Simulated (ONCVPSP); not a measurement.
Plane-wave convergence, ONCV potential for curium

Cm (Z = 96), optimised norm-conserving Vanderbilt (ONCV), made with ONCVPSP 4.0.1 (PBEsol, scalar-relativistic). Core [Xe] 4f14 5d10, reference 5f6 6s2 6p6 6d2 7s2. Waves: 6s+7s: rc 1.85 bohr, ncon 5, nbas 8, qcut 4.9 1/bohr, 2 projectors; 6p: rc 1.85 bohr, ncon 4, nbas 9, qcut 3.5 1/bohr, 2 projectors, debl 1.8 Ha; 6d: rc 2.75 bohr, ncon 3, nbas 7, qcut 4 1/bohr, 2 projectors, debl 2.7 Ha; 5f: rc 1.45 bohr, ncon 4, nbas 9, qcut 12.2 1/bohr, 3 projectors, debl 1.1 Ha. Local part: polynomial inside 1.05 bohr (lpopt 5, dvloc0 3 Ha). Core correction: Teter function, fcfact 1.5, rcfact 1.75.

Question: For each optimised wave give the share of its norm inside rc, the residual kinetic energy above qcut (Ha) and the cutoffs (Ha) for errors of 10, 1, 0.1 and 0.01 mHa per electron.

Answer:

```
         wave  norm inside rc  residual KE  10 mHa  1 mHa  0.1 mHa  0.01 mHa
           6s           0.890      7.8e-03    11.7   39.3     48.9      54.9
           7s           0.050      2.1e-03     9.2   14.0     39.0      50.6
           6p           0.685      8.2e-03     5.2   63.4     80.5     104.8
p projector 2           0.153      1.0e-02     6.3   19.2     52.2      84.3
           6d           0.543      1.4e-05     4.3    5.8      7.0       9.0
d projector 2           0.175      4.2e-04     5.8    7.4     11.7      25.3
           5f           0.757      6.9e-07    47.3   56.0     63.1      68.3
f projector 2           0.062      2.1e-07    39.4   50.4     59.1      65.9
f projector 3           0.059      7.3e-07    42.3   53.3     62.0      68.3
```

The occupied waves need 63 Ha and 80 Ha for 1 and 0.1 mHa. Note: ghosts flagged at negative energy: s at -251.1 eV, p at -21.4 eV; GHOST(+) flagged for d at 94.8 eV. A true bound ghost makes a file unfit for plane-wave use.

The ONCVPSP run behind this took 12 s of wall time on one thread (processor not recorded).
